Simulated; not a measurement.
Consider the formal exchange of groups at a B–S bond: `BSC(=C)[SiH3]` + `C[NH][GeH3]` → `BC[NH][GeH3]` + `C=C([SiH3])S`.

Calculated with an electronic-structure code (gas phase, PBE0-D4/def2-TZVP geometries, no zero-point term in ΔE). CCSD(T)/CBS is the MP2 limit (def2-TZVPP, def2-QZVPP) plus CCSD(T) − MP2 in def2-TZVPP, frozen cores. Functionals use def2-TZVPP. For Ge outer-core shells are correlated without core-valence functions, which leaves a few kJ/mol of doubt a bond. Scalar relativity is left out up to krypton. One conformer a species, not always the lowest.

CCSD(T)/CBS gives +27.6 kcal/mol.

**Question.** Another level gave +27.0 kcal/mol. Which?
A. B2PLYP/def2-TZVPP
B. PBE0-D4/def2-TZVPP
C. PBE/def2-TZVPP
D. MP2/def2-TZVPP

**Answer.** A. B2PLYP 27.0, PBE0-D4 25.9, MP2/def2-TZVPP 28.3, PBE 24.3 kcal/mol.

Largest T1 diagnostic among the species: 0.014.

From PBE to PBE0 (25 % exact exchange), in def2-TZVPP and without D4, ΔE moves by +1.1 kcal/mol. The D4 term adds +0.9 kcal/mol with B3LYP and +0.5 kcal/mol with PBE0; it sums over pairs of atoms, weighted by their polarisabilities, and B3LYP, whose exchange is more repulsive, gets the larger term.

B3LYP here is the variant with VWN-RPA as its local correlation; programs differ in this.

CCSD(T)/CBS has its own doubt, a few kJ/mol and more with outer-core shells, so smaller differences from it don't rank the levels.

Wall times of runs on species here (10 to 12 atoms): PBE0-D4/def2-TZVPP single point (4 runs), 3.1 to 4.2 s each; MP2/def2-QZVPP single point (4 runs), 26 to 37 s each; PBE0-D4/def2-TZVP vibrational analysis (3 runs), 2.5 to 2.9 min each; CCSD(T)/def2-TZVPP single point (4 runs), 1.9 to 3.3 min each. They ran on 2 to 4 threads of Arm Neoverse V1 or Arm Neoverse V2 (where recorded). Some hosts were shared, and the program was a development build.
